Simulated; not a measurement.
Harmonic frequencies (cm⁻¹) at PBE0-D4/def2-TZVP from the program: 128, 219, 256, 367, 400, 605, 745, 799, 969, 1106, 1170, 1213, 1247, 1460, 1488, 1497, 1744, 3042, 3115, 3179, 3529.

Each molecule was computed in one conformer, which needn't be the lowest.

(1) Which molecule is it?
A. `SB[SiH2][SeH]`
B. `COC(=N)Br`
C. `CC1=NCO1`
D. `N=C(Br)CO`

Results:

(1) B.

Wall times of runs on species here: PBE0-D4/def2-TZVP vibrational analysis (4 runs), 96 s to 2.7 min each. They ran on 2 to 4 threads of various Arm Neoverse and Intel Xeon processors. Shared hosts; development build.
